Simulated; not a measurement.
Input file:

```yaml
crystal:
  periodic: [false, false, false]
  atoms:
    - { symbol: B, position_ang: [0.0, 0.0, 0.0] }
    - { symbol: O, position_ang: [0.0, 0.0, 1.76] }
    - { symbol: H, position_ang: [-0.9095, -0.2814, 2.0971] }
    - { symbol: C, position_ang: [1.3856, 0.0, -0.8] }
    - { symbol: H, position_ang: [1.7152, -1.0462, -0.9702] }
    - { symbol: H, position_ang: [1.2491, 0.508, -1.7774] }
    - { symbol: H, position_ang: [2.1552, 0.5381, -0.2082] }
    - { symbol: C, position_ang: [-1.3856, 0.0, -0.8] }
    - { symbol: H, position_ang: [-1.9458, -0.9305, -0.5708] }
    - { symbol: H, position_ang: [-1.9898, 0.8797, -0.4946] }
    - { symbol: H, position_ang: [-1.1839, 0.0508, -1.8903] }
    - { symbol: Br, position_ang: [0.1049, 2.2181, 0.7379] }
    - { symbol: H, position_ang: [0.0529, 1.119, 1.7348] }
basis:
  gaussian: { orbitals: def2-SVP }
hamiltonian:
  xc: revpbe
  dispersion: d4
relax:
  f_tol: 0.15
  max_steps: 25
  restrain:
    - { distance: [0, 11], at: 3.24, k: 30.0 }
    - { distance: [12, 1], at: 2.21, k: 30.0 }
    - { distance: [0, 1], at: 1.41, k: 30.0 }
    - { distance: [12, 11], at: 1.55, k: 30.0 }
```

Launched with:

```bash
$ dft run input.yaml --threads 4 --pin off --max-ram 5120MiB --backend cpu --events-out ev --progress --plain --runs-dir out
```

Hardware: 4 threads of AMD EPYC 9R45 96-Core Processor (Zen 5), with other jobs on the host.

Question: Roughly how long does this run take, and how much memory?

Answer: 6.4 s, with a peak of 0.21 GiB, for 10 ionic steps.
